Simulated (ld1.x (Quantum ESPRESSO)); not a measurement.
# Logarithmic derivatives: B, ultrasoft

```json
{
  "Element": "boron",
  "Generator": "ld1.x (Quantum ESPRESSO) 7.5",
  "Type": "ultrasoft",
  "Functional": "LDA (PZ)",
  "Relativity": "scalar-relativistic",
  "Frozen core": "[He]",
  "Valence charge": "3",
  "Reference configuration": "2s2 2p1",
  "Partial waves": "2s (bound): rcut 1.10, rcutus 1.45 bohr; 2s channel at 1.1 Ry: rcut 1.10, rcutus 1.45 bohr; 2p (bound): rcut 2.20, rcutus 3.05 bohr; 2p channel at 4.25 Ry: rcut 2.20, rcutus 3.05 bohr",
  "Local potential": "all-electron potential smoothed inside 1.95 bohr (lloc = -1)",
  "Core correction": "a·sin(br)/r model core inside 0.95 bohr",
  "Augmentation charge": "built from norm-conserving waves at rcut, not smoothed further"
}
```

The phase is arctan(r·u′/u) with u = r·R(r), unwrapped; energies in Ry, scanned from -3 to 5 Ry. A pole is an energy at which the radial function vanishes at the test radius. The pseudo phase is shifted by a multiple of π to meet the all-electron one at the reference energy, and phase errors are pseudo minus all-electron; the curves can meet again beyond the range given. Levels narrower than the energy grid can be missing from the lists of poles.

| channel | radius (bohr) | reference energy (Ry) | poles, all-electron | poles, pseudo | unbroken range about the reference energy with phases within 0.05 rad | phase error 1 Ry above the reference energy (rad) |
| --- | --- | --- | --- | --- | --- | --- |
| s | 3.31 | -0.69 | -0.49, 2.92 | -0.49, 2.92 | the whole range | -0.000 |
| p | 3.31 | -0.27 | -0.01, 2.84 | 0.03 | -0.4 to 0.1 | +0.251 |

A Bessel basis up to 400 Ry misses an occupied level by 0.29 Ry, so cutoffs and ghosts were not judged.

Phases in the p channel:

| E (Ry) | all-electron | pseudo |
| --- | --- | --- |
| -3.00 | 1.390 | 1.394 |
| -2.52 | 1.372 | 1.378 |
| -2.04 | 1.347 | 1.355 |
| -1.56 | 1.307 | 1.321 |
| -1.08 | 1.231 | 1.253 |
| -0.60 | 0.948 | 0.995 |
| -0.12 | -1.434 | -1.412 |
| 0.36 | -1.808 | -1.708 |
| 0.84 | -2.171 | -1.820 |
| 1.32 | -3.678 | -1.944 |
| 1.80 | -4.433 | -2.171 |
| 2.28 | -4.613 | -2.763 |
| 2.76 | -4.701 | -3.777 |
| 3.24 | -4.766 | -4.253 |
| 3.72 | -4.835 | -4.437 |
| 4.20 | -4.944 | -4.530 |
| 4.68 | -5.263 | -4.587 |

Timing: the run behind this took 1 s of wall time on one thread (processor not recorded).
